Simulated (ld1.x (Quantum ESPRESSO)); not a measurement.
Values are calculated unless marked as measured or tabulated.
Hardness and transferability of assorted potentials

Generated with ld1.x 7.5 (TM, RRKJ, ultrasoft, PAW), atompaw 4.2 or ONCVPSP 4.0.1. The cutoff is in Ry: for ld1.x and atompaw files where the sum of valence levels is converged to 10 mRy in a Bessel basis, for ONCV files where the hardest occupied wave has 1 mHa per electron of residual kinetic energy. The error is the largest all-electron minus pseudo excitation energy over each file’s own test configurations (ionisations up to +4, promotions, holes and added fractions of an electron), all of which were solved. The labels leave out finer settings (local radius, basis sizes, second energies), which also bear on the numbers. Spin-polarised tests are not counted. The rows are a selection from randomly drawn settings: files with unsolved tests, undetermined cutoffs or missed reference levels are left out.

A true bound ghost makes a file unfit for plane-wave use even where its test errors are small: the radial tests pick states by their node count and pass the ghost by.

| element | potential | cutoff (Ry) | largest error (meV) | bound ghosts |
| --- | --- | --- | --- | --- |
| B | TM, PBE, scalar-relativistic, rc 1.45/2.45 (sp), local s, core correction no, reference 2s2 2p0 | 21 | +121 | none |
| Cs | TM, LDA (PZ), fully relativistic, rc 2.10/2.75/4.20 (spd), local smoothed, core correction no, reference 5s2 5p6 5d0 6s0 6p0 | 30 | +298 | none |
| Ir | TM, PBE, scalar-relativistic, rc 1.80/3.70/1.25 (spd), local smoothed, core correction yes, reference 5d7 6s1.75 6p0.25 | 40 | -69 | s, p |
| Bi | TM semilocal, LDA (PZ), scalar-relativistic, rc 1.55/2.45/2.15 (spd), local p, core correction no, reference 6s1 6p4 | 35 | +194 | none |
| Po | TM semilocal, LDA (PZ), scalar-relativistic, rc 1.40/2.00/2.00 (spd), local p, core correction no, reference 6s2 6p3.5 | 70 | +302 | none |

Task: Fill in the row for Cl: TM, PBE, non-relativistic, rc 1.05/1.10/1.05 (spd), local s, core correction no, reference 3s2 3p3.5.

Result: cutoff 110 Ry, largest error +36 meV, bound ghosts: none.

Task: Fill in the row for Re: PAW, PBEsol, scalar-relativistic, rc 1.70/2.10/2.00 (spd), local smoothed, core correction yes, reference 5s2 5p6 5d5 6s2 6p0.

Result: cutoff 30 Ry, largest error +23 meV, bound ghosts: none.

Task: Fill in the row for Hf: TM, LDA (PZ), scalar-relativistic, rc 1.45/2.30/2.50 (spd), local s, core correction yes, reference 5s2 5p6 5d1 6s0 6p0.

Result: cutoff 70 Ry, largest error +737 meV, bound ghosts: none.

Run times: 8 timed runs behind this took 0.66 to 3.2 s of wall time each (median 1.7 s), on one thread (processor not recorded).
